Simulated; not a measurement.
A set of 12 reactions (substitution), with CCSD(T)/CBS values in kJ/mol:

| reaction | ΔE |
| --- | --- |
| `CO[SiH2]C` + `N[SiH](N)S` → `CN[SiH](N)S` + `C[SiH2]O` | -15.8 |
| `C[SiH2]NC=S` + `C=C(O)[SiH3]` → `C=C([SiH3])OC=S` + `C[SiH2]N` | 54.4 |
| `CCC(C)=O` + CH₃OH → `CCC(=O)OC` + CH₄ | -64.0 |
| `N=[C](N)[InH2]` + `O[SiH3]` → `N=C(N)O[SiH3]` + `[InH3]` | 14.0 |
| `C=C(O)OCF` + `SS` → `C=C(O)SS` + `OCF` | -30.2 |
| `C[SiH2]C[SiH2]Cl` + `C=N` → `C=NC[SiH2]C` + `[SiH3]Cl` | 76.8 |
| `C[B](C)[AlH2]` + `O[SiH2][SeH]` → `CO[SiH2][SeH]` + `C[BH][AlH2]` | 106.1 |
| `FC[NH][AlH2]` + NH₃ → `NC[NH][AlH2]` + H–F | 5.5 |
| `COCC#N` + H₂Se → `N#CC[SeH]` + CH₃OH | -24.7 |
| `CC(O)=S` + H₂S → `OC(=S)S` + CH₄ | 5.2 |
| `[CH3][SnH2][SiH3]` + `CC(C)(C)O` → `COC(C)(C)C` + `[SiH3][SnH3]` | 79.9 |
| `BN(B)CC` + `[OH][AlH][I]` → `CC[O][AlH][I]` + `BNB` | 20.0 |

Calculated with an electronic-structure code (gas phase, PBE0-D4/def2-TZVP geometries, no zero-point term in ΔE). CCSD(T)/CBS adds triple-zeta CCSD(T) − MP2 to the extrapolated MP2 energy (def2 sets, frozen cores). This one scheme is used for every species. Functionals use def2-TZVPP. B3LYP here is the variant with VWN-RPA as its local correlation; programs differ in this. def2 core potentials past Kr. For I, In, Se, Sn outer-core shells are correlated without core-valence functions, which leaves a few kJ/mol of doubt a bond. Scalar relativity is left out up to krypton. One conformer a species, not always the lowest.

(1) Give the mean, mean absolute and largest difference (level minus CCSD(T)/CBS, kJ/mol) for: r2SCAN-D4, PBE0-D4, B3LYP-D4, ωB97X-V, PBE, PBE0, B3LYP, HF/def2-TZVPP, MP2/def2-TZVPP, SCS-MP2/def2-TZVPP, CCSD/def2-TZVPP, CCSD(T)/def2-TZVPP, SCS-MP2/def2-QZVPP, CCSD/CBS(def2). (Best estimate.)

The largest T1 diagnostic in the set is 0.017, for `OC(=S)S` (customary mark 0.02).

CCSD(T)/CBS is a level of theory with its own doubt, and the functionals carry their triple-zeta basis error, so these figures describe this set and don't rank the functionals.

## Answers

(1) The program gave:
```csv
level,mean,mean absolute,largest
r2SCAN-D4,-2.6,7.2,-17.0
PBE0-D4,-2.3,5.1,-16.9
B3LYP-D4,-3.4,7.1,-13.0
ωB97X-V,-2.0,7.8,-19.6
PBE,-2.9,6.1,-12.0
PBE0,-1.9,5.1,-15.0
B3LYP,-2.6,7.8,16.5
HF/def2-TZVPP,-1.4,15.6,33.8
MP2/def2-TZVPP,-1.6,3.0,-5.7
SCS-MP2/def2-TZVPP,-2.1,2.9,-5.6
CCSD/def2-TZVPP,-0.6,4.8,11.0
CCSD(T)/def2-TZVPP,-1.3,3.3,-7.4
SCS-MP2/def2-QZVPP,-1.3,1.4,-3.5
CCSD/CBS(def2),0.7,2.0,6.6
```

Wall-clock times of runs on species here (2 to 18 atoms): PBE0-D4/def2-TZVPP single point (46 runs), 0.15 to 6.5 s each on 2 to 4 threads, plus one NVIDIA H100 GPU for 2 of the runs; wB97X-V/def2-TZVPP single point (46 runs), 0.4 to 17 s each on 2 to 4 threads, plus one NVIDIA H100 GPU for 2 of the runs; MP2/def2-QZVPP single point (34 runs), 4.3 to 50 s each on 2 to 4 threads, plus one NVIDIA H100 GPU for 3 of the runs; PBE0-D4/def2-TZVP vibrational analysis (37 runs), 1.2 s to 5.5 min each on 2 to 4 threads, plus one NVIDIA H100 GPU for one of the runs. They ran on various AMD EPYC, Arm Neoverse and Intel Xeon processors (where recorded). Some hosts and some GPUs were shared, so the times are rough. The program was a development build.
